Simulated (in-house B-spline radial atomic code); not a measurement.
Whole-atom quantities along the 35-electron series, configuration [Ar] 3d10 4s2 4p5. Computed with a B-spline radial code for spherical atoms: non-relativistic Hartree-Fock, average of the configuration, point nuclei.

This level leaves out relativity, spin-orbit splitting included, which matters for heavy ions.

```csv
ion,Z,E/Z² (Eh),Σ<r²> (bohr²),n(0)/Z³ (bohr⁻³),Lamb diamagnetic shielding (ppm),repulsion over attraction
Es64+,99,-2.761,1.0867,0.72469,10451.2,0.071516
Fm65+,100,-2.7653,1.0605,0.72492,10565.5,0.070852
Md66+,101,-2.7694,1.0352,0.72514,10679.8,0.0702
No67+,102,-2.7735,1.0108,0.72537,10794.1,0.06956
Lr68+,103,?,?,?,?,?
Rf69+,104,?,?,?,?,?
Db70+,105,-2.7854,0.94262,0.72601,11136.9,0.067706
Sg71+,106,-2.7892,0.92143,0.72621,11251.2,0.06711
Bh72+,107,-2.793,0.90094,0.72641,11365.5,0.066524
Hs73+,108,?,?,?,?,?
Mt74+,109,-2.8003,0.86198,0.72681,11594.1,0.065381
```

**Question.** Fill in the row of Lr68+.

**Answer.** E/Z² (Eh): -2.7776; Σ<r²> (bohr²): 0.98728; n(0)/Z³ (bohr⁻³): 0.72558; Lamb diamagnetic shielding (ppm): 10908.4; repulsion over attraction: 0.068931.

**Question.** Fill in the row of Rf69+.

**Answer.** E/Z² (Eh): -2.7815; Σ<r²> (bohr²): 0.96456; n(0)/Z³ (bohr⁻³): 0.7258; Lamb diamagnetic shielding (ppm): 11022.7; repulsion over attraction: 0.068313.

**Question.** Fill in the row of Hs73+.

**Answer.** E/Z² (Eh): -2.7967; Σ<r²> (bohr²): 0.88114; n(0)/Z³ (bohr⁻³): 0.72661; Lamb diamagnetic shielding (ppm): 11479.8; repulsion over attraction: 0.065948.

**Question.** With what power of Z does the column «Σ<r²> (bohr²)» change over this range?

**Answer.** A fit of the logarithm of its size against log Z from Z = 99 to 109 has slope -2.41. Unscreened non-relativistic hydrogenic orbitals would give -2.

Timing: 11 timed runs behind this took 0.04 to 0.07 s of wall time each (median 0.07 s), on one thread (processor not recorded).
